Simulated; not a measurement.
Numerical settings for neutral curium, [Rn] 5f7 6d1 7s2. All-electron calculation, Dirac Kohn-Sham, BLYP, spin-unpolarised, spherical densities, finite nucleus; open shells fill j = l - 1/2 first; Fermi nuclear charge, rms radius 5.8153 fm. Program: a radial shooting solver on a logarithmic mesh with Libxc functionals. The defaults (mesh step 0.008 in ln r, mesh end at 40 bohr or more with all orbitals vanishing there, Anderson mixing 0.5 over 9 steps, residual threshold near 1e-9 with the energy settled to 1e-9 hartree or 1e-11 of itself, here a cap of 59 iterations) give E = -31340.882 hartree and 6d3/2 at -2.104 eV in 15 iterations. Run on one thread of a shared host, so times are rough (Intel(R) Xeon(R) Platinum 8559C): 0.21 s of CPU time, 0.21 s wall, 15 iterations on 2440 mesh points. Changes against that run (0 stands for a change within the tolerance of the run):

| setting | iterations | converged | E (mhartree) | e(6d3/2) (meV) | CPU (s) |
|---|---|---|---|---|---|
| mesh step in ln r 0.005 | 16 | yes | 0 | 0 | 0.33 |
| mesh step in ln r 0.05 | 15 | yes | +0.553 | -0.00323 | 0.05 |
| mesh step in ln r 0.12 | 4 | no | diverged | - | 0.01 |
| mesh end (bohr) 1 | 14 | level above zero | +5.47e+05 | +1.17e+06 | 0.29 |
| mesh end (bohr) 20 | 15 | yes | 0 | +0.0644 | 0.2 |
| residual threshold 0.1 | 9 | yes | 0 | +3.43 | 0.15 |
| residual threshold 1e-05 | 11 | yes | 0 | +0.195 | 0.18 |
| mixing 0.2 | 19 | yes | 0 | 0 | 0.26 |
| linear mixing, mixing 1 | 59 | no | +5.86e+05 | -1.17e+06 | 3.5 |
| linear mixing, mixing 0.5 | 30 | yes | 0 | 0 | 0.33 |
| mixing history 3 | 20 | yes | 0 | 0 | 0.26 |
| iteration cap 8 | 8 | no | 0 | +3.43 | 0.13 |

Settled on a wrong energy, with an occupied level pushed above zero by the early mesh end: mesh end (bohr) 1 (+547 hartree). Apart from these: no run marked as converged misses the energy by more than 1 mhartree. A mesh that ends early acts as a hard wall.
